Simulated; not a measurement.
Bh13+, configuration [Rn] 5f8 (the NIST ground configuration). Method: scalar-relativistic Kohn-Sham, LDA (Slater exchange, Perdew-Wang correlation), spin-unpolarised, spherical densities, point nucleus; computed with a radial shooting solver on a logarithmic mesh with Libxc functionals.

Unscreened Slater integrals over Kohn-Sham orbitals (eV). Empty in this configuration: 6d.

F0(6p,6p): 21.629
F2(6p,6p): 11.949
F0(6p,5f): 24.930
F2(6p,5f): 10.561
G2(6p,5f): 4.8548
G4(6p,5f): 4.0098
F0(6p,6s): 23.153
G1(6p,6s): 14.180
F0(6p,5d): 25.768
F2(6p,5d): 9.5351
G1(6p,5d): 2.6715
G3(6p,5d): 2.6851
F0(6p,6d): 19.694
F2(6p,6d): 10.448
G1(6p,6d): 12.249
G3(6p,6d): 7.9057
F0(5f,5f): 33.100
F2(5f,5f): 17.088
F4(5f,5f): 11.490
F6(5f,5f): 8.5790
F0(5f,6s): 27.977
G3(5f,6s): 7.2213
F0(5f,5d): 35.519
F2(5f,5d): 18.196
F4(5f,5d): 12.239
G1(5f,5d): 22.571
G3(5f,5d): 14.274
G5(5f,5d): 10.327
F0(5f,6d): 21.892
F2(5f,6d): 7.9812
F4(5f,6d): 4.3372
G1(5f,6d): 2.6858
G3(5f,6d): 2.6160
G5(5f,6d): 2.1887
F0(6s,6s): 25.308
F0(6s,5d): 29.202
G2(6s,5d): 5.3475
F0(6s,6d): 20.684
G2(6s,6d): 6.7834
F0(5d,5d): 38.654
F2(5d,5d): 20.445
F4(5d,5d): 14.044
F0(5d,6d): 22.483
F2(5d,6d): 7.0485
F4(5d,6d): 3.5109
G0(5d,6d): 1.3968
G2(5d,6d): 1.8637
G4(5d,6d): 1.6503
F0(6d,6d): 18.334
F2(6d,6d): 10.073
F4(6d,6d): 7.0100

Derived for the open shells (J is the average intra-shell exchange parameter used in DFT+U). 5f: F4/F2 = 0.672, F6/F2 = 0.502, J = (286 F2 + 195 F4 + 250 F6)/6435 = 1.441 eV.

Run time: the run behind this took 0.59 s on one thread (processor not recorded).
